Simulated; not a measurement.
A nudged elastic band was laid between two geometries of Cl$_{3}$GeH (5 atoms, charge 0, multiplicity 1).

Method: RKS PBE0-D4/def2-SVP.

```json
{
 "movable images": "9",
 "climbing image": "yes",
 "spring": "5.0 eV/Å²",
 "optimiser": "quadratic models (default)",
 "start path": "through a guess of the saddle point",
 "force threshold": "0.05 eV/Å",
 "iteration limit": "60",
 "end points": "relaxed"
}
```

Image 0:

```xyz
5
Properties=species:S:1:pos:R:3
Ge 0.177 0.000 0.286
H -0.066 0.000 1.792
Cl 2.270 0.000 -0.138
Cl -0.690 1.732 -0.616
Cl -0.690 -1.732 -0.616
```

Image 10:

```xyz
5
Properties=species:S:1:pos:R:3
Ge -1.042 0.003 0.171
H 1.726 -0.006 2.128
Cl 1.895 0.003 0.850
Cl -0.787 1.685 -1.224
Cl -0.792 -1.685 -1.218
```

(1) What changes between the two ends?

(2) What energy profile does the band end with?

(3) What is the geometry of the highest image?

(4) What are the harmonic wavenumbers there?

The band took 9 iterations and about 6 core-minutes.

Results:

(1) Bonds broken: Ge1–H2, Ge1–Cl3. Bonds formed: H2–Cl3. Cl3GeH becomes Cl2Ge + ClH.

(2) The forces met the threshold. The highest image is number 4 of 0 to 10, 50.0 kcal/mol above the first end and 25.6 kcal/mol above the last; the last end lies 24.4 kcal/mol above the first. A vibrational analysis at the climbing image gives one clearly imaginary mode, 1063i cm⁻¹: a first-order saddle point. The orbitals stay closed-shell, which can raise the energy where a bond breaks towards radicals; this wasn't checked here.

```json
{"image": "0", "path coordinate (Å)": "0.00", "energy (kcal/mol)": "0.0", "Ge1–H2 (Å)": "1.53", "Ge1–Cl3 (Å)": "2.14", "H2–Cl3 (Å)": "3.03"}
{"image": "1", "path coordinate (Å)": "0.33", "energy (kcal/mol)": "3.5", "Ge1–H2 (Å)": "1.52", "Ge1–Cl3 (Å)": "2.14", "H2–Cl3 (Å)": "2.74"}
{"image": "2", "path coordinate (Å)": "0.65", "energy (kcal/mol)": "16.4", "Ge1–H2 (Å)": "1.51", "Ge1–Cl3 (Å)": "2.18", "H2–Cl3 (Å)": "2.38"}
{"image": "3", "path coordinate (Å)": "0.98", "energy (kcal/mol)": "37.9", "Ge1–H2 (Å)": "1.53", "Ge1–Cl3 (Å)": "2.31", "H2–Cl3 (Å)": "2.04"}
{"image": "4", "path coordinate (Å)": "1.31", "energy (kcal/mol)": "50.0", "Ge1–H2 (Å)": "1.63", "Ge1–Cl3 (Å)": "2.48", "H2–Cl3 (Å)": "1.73"}
{"image": "5", "path coordinate (Å)": "1.58", "energy (kcal/mol)": "42.0", "Ge1–H2 (Å)": "1.81", "Ge1–Cl3 (Å)": "2.62", "H2–Cl3 (Å)": "1.46"}
{"image": "6", "path coordinate (Å)": "1.86", "energy (kcal/mol)": "31.8", "Ge1–H2 (Å)": "2.11", "Ge1–Cl3 (Å)": "2.83", "H2–Cl3 (Å)": "1.32"}
{"image": "7", "path coordinate (Å)": "2.13", "energy (kcal/mol)": "28.1", "Ge1–H2 (Å)": "2.45", "Ge1–Cl3 (Å)": "2.99", "H2–Cl3 (Å)": "1.29"}
{"image": "8", "path coordinate (Å)": "2.40", "energy (kcal/mol)": "26.1", "Ge1–H2 (Å)": "2.76", "Ge1–Cl3 (Å)": "3.01", "H2–Cl3 (Å)": "1.29"}
{"image": "9", "path coordinate (Å)": "2.67", "energy (kcal/mol)": "24.8", "Ge1–H2 (Å)": "3.06", "Ge1–Cl3 (Å)": "2.99", "H2–Cl3 (Å)": "1.29"}
{"image": "10", "path coordinate (Å)": "2.95", "energy (kcal/mol)": "24.4", "Ge1–H2 (Å)": "3.39", "Ge1–Cl3 (Å)": "3.01", "H2–Cl3 (Å)": "1.29"}
```

(3) 
```xyz
5
Properties=species:S:1:pos:R:3:forces:R:3
Ge -0.330 0.000 0.382 0.02 0.00 0.02
H 0.830 0.000 1.522 0.00 0.00 0.00
Cl 2.149 0.000 0.409 -0.01 0.00 0.00
Cl -0.825 1.723 -0.803 0.00 0.01 -0.01
Cl -0.825 -1.723 -0.803 0.00 -0.01 -0.01
```

(4) 1063i, 98, 117, 158, 331, 433, 441, 575, 1715 cm⁻¹.

Time of the run: 3.1 min on 2 threads of Arm Neoverse V1, with other jobs on the host, peak memory 0.22 GiB.
